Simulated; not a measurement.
`C[Si](C)(C)C#Cc1cc2sc(-c3cc4sc(-c5cc6sc(C#C[Si](C)(C)C)cc6s5)cc4s3)cc2s1`. The state is a singlet with charge 0. Geometry PBE-D4/def2-SVP; atoms count from 1.

Cartesian coordinates in Å:
```
C -2.874 -4.722 -12.423
Si -1.713 -5.790 -11.381
C -0.031 -5.954 -12.230
C -2.472 -7.493 -11.071
C -1.468 -4.968 -9.744
C -1.311 -4.425 -8.642
C -1.127 -3.799 -7.397
C -1.466 -4.276 -6.126
C -1.121 -3.351 -5.115
S -1.263 -3.319 -3.380
C -0.514 -1.718 -3.303
C -0.319 -1.064 -2.033
C 0.225 0.202 -1.798
C 0.258 0.508 -0.418
S 0.789 1.869 0.528
C 0.322 1.063 2.034
C 0.517 1.717 3.303
C 0.183 1.238 4.573
C 0.525 2.161 5.589
S 0.384 2.187 7.322
C 1.129 3.799 7.397
C 1.311 4.425 8.641
C 1.467 4.968 9.744
Si 1.709 5.791 11.381
C 2.378 4.510 12.600
C 0.043 6.460 11.975
C 2.946 7.202 11.149
C 1.464 4.278 6.126
C 1.121 3.351 5.115
S 1.261 3.321 3.379
C -0.221 -0.204 1.798
C -0.254 -0.509 0.418
S -0.785 -1.870 -0.528
C -0.175 -1.241 -4.572
C -0.520 -2.163 -5.589
S -0.377 -2.190 -7.322
H -3.859 -4.606 -11.927
H -3.040 -5.184 -13.418
H -2.449 -3.710 -12.580
H 0.433 -4.959 -12.387
H 0.665 -6.563 -11.618
H -0.141 -6.444 -13.220
H -1.804 -8.118 -10.445
H -2.642 -8.023 -12.031
H -3.447 -7.404 -10.549
H -1.939 -5.254 -5.973
H 0.574 0.864 -2.599
H -0.290 0.262 4.741
H 3.347 4.099 12.252
H 2.534 4.968 13.599
H 1.670 3.664 12.715
H -0.368 7.196 11.256
H -0.696 5.641 12.087
H 0.153 6.962 12.959
H 2.569 7.944 10.416
H 3.919 6.820 10.779
H 3.124 7.726 12.111
H 1.933 5.257 5.973
H -0.571 -0.866 2.599
H 0.302 -0.267 -4.740
```

Single mean-field runs in def2-SVP are fitted with def2-universal-jkfit.

(1) Estimate the Mulliken populations of the heavy atoms from the PBE0/def2-SVP orbitals of the program.

(2) And the Mayer bond orders between heavy atoms (over 0.3, the first 40 of 41)?

Results:

(1) 
| atom | charge (e) |
| --- | --- |
| C1 | -0.33 |
| Si2 | 0.53 |
| C3 | -0.33 |
| C4 | -0.33 |
| C5 | -0.40 |
| C6 | 0.14 |
| C7 | -0.19 |
| C8 | 0.04 |
| C9 | -0.06 |
| S10 | 0.15 |
| C11 | -0.10 |
| C12 | -0.10 |
| C13 | -0.02 |
| C14 | -0.06 |
| S15 | 0.15 |
| C16 | -0.10 |
| C17 | -0.10 |
| C18 | -0.01 |
| C19 | -0.07 |
| S20 | 0.18 |
| C21 | -0.19 |
| C22 | 0.14 |
| C23 | -0.40 |
| Si24 | 0.53 |
| C25 | -0.33 |
| C26 | -0.32 |
| C27 | -0.33 |
| C28 | 0.04 |
| C29 | -0.06 |
| S30 | 0.15 |
| C31 | -0.02 |
| C32 | -0.06 |
| S33 | 0.15 |
| C34 | -0.01 |
| C35 | -0.07 |
| S36 | 0.18 |
Mulliken values depend strongly on the basis.

(2) C1–Si2 1.02 (1.89 Å); Si2–C3 1.02 (1.89 Å); Si2–C4 1.02 (1.89 Å); Si2–C5 0.84 (1.85 Å); C5–C6 2.71 (1.24 Å); C6–C7 1.09 (1.41 Å); C7–C8 1.48 (1.40 Å); C7–S36 1.07 (1.78 Å); C8–C9 1.29 (1.41 Å); C9–S10 1.07 (1.74 Å); C9–C35 1.38 (1.41 Å); S10–C11 1.10 (1.77 Å); C11–C12 1.18 (1.44 Å); C11–C34 1.51 (1.40 Å); C12–C13 1.51 (1.40 Å); C12–S33 1.09 (1.77 Å); C13–C14 1.30 (1.41 Å); C14–S15 1.08 (1.74 Å); C14–C32 1.39 (1.41 Å); S15–C16 1.09 (1.77 Å); C16–C17 1.18 (1.44 Å); C16–C31 1.51 (1.40 Å); C17–C18 1.51 (1.40 Å); C17–S30 1.10 (1.77 Å); C18–C19 1.29 (1.42 Å); C19–S20 1.08 (1.74 Å); C19–C29 1.38 (1.41 Å); S20–C21 1.07 (1.78 Å); C21–C22 1.09 (1.41 Å); C21–C28 1.48 (1.40 Å); C22–C23 2.71 (1.24 Å); C23–Si24 0.84 (1.85 Å); Si24–C25 1.02 (1.89 Å); Si24–C26 1.02 (1.89 Å); Si24–C27 1.02 (1.89 Å); C28–C29 1.29 (1.41 Å); C29–S30 1.07 (1.74 Å); C31–C32 1.30 (1.41 Å); C32–S33 1.08 (1.74 Å); C34–C35 1.29 (1.42 Å).
